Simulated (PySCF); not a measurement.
Unrelated species, one level of theory. Computed, not measured: TDDFT B3LYP/def2-SVPD, vertical, gas phase, core orbitals frozen in the response (PySCF 2.14.0, density-fitted response routines). Geometries: GFN2-xTB; one conformer of each isolated species. Triplets are in the Tamm–Dancoff approximation. 'Strongest' means the level of largest summed f among the lowest 8 singlets; it needn't be the same kind of state in each. Ions are computed without counter-ions or solvent.

Question: Rank by computed lowest singlet excitation energy, lowest first.
A. `[SiH3]/C(=C\[SiH2]P)F`
B. `C=C[SiH2][Si@H](F)P`
C. `c1ccp(C2CC2)c1`
D. `[CH2+]c1ccnc(C)c1`
E. `p1c(C)c(C)ccc1`
F. `[SiH3]/C=C(/[SiH2]P)F`
G. `N#Cc1cccc(Cl)c1`
H. `c1c(C=C)c(c[pH]1)C`

Answer: D (1.43 eV), H (4.02 eV), C (4.45 eV), E (4.65 eV), G (4.82 eV), A (5.22 eV), B (5.38 eV), F (5.71 eV).

```tsv
SMILES	S1 (eV)	LUMO (eV)	f (S1)	first f ≥ 0.01 (nm)	strongest (eV)	S1 mainly
[CH2+]c1ccnc(C)c1	1.43	-9.66	0.004	553	5.30	H→L (98%)
C=Cc1c[pH]cc1C	4.02	-1.72	0.038	308	5.81	H→L (93%)
c1ccp(C2CC2)c1	4.45	-1.40	0.031	279	4.66	H→L (96%)
Cc1cccpc1C	4.65	-1.43	0.002	251	6.27	H-1→L (57%)
N#Cc1cccc(Cl)c1	4.82	-2.11	0.022	257	6.13	H→L (63%)
F/C([SiH3])=C/[SiH2]P	5.22	-1.28	0.042	238	6.16	H→L (93%)
C=C[SiH2][Si@H](F)P	5.38	-0.95	0.041	230	6.51	H→L (92%)
F/C(=C\[SiH3])[SiH2]P	5.71	-1.03	0.011	217	6.32	H→L (79%)
```

H and L stand for HOMO and LUMO.

Mean S1 by what the SMILES shows (count): a double or triple bond but no aromatic ring 5.43 eV (3); an aromatic ring 3.87 eV (5).

Run times: 8 timed runs behind this (TDDFT B3LYP/def2-SVPD; inputs of 13 to 17 atoms) needed 29 to 74 s of wall time each (median 51 s), on one thread of various AMD EPYC and Arm Neoverse processors (where recorded). Some hosts were shared with other jobs, which can slow a run.
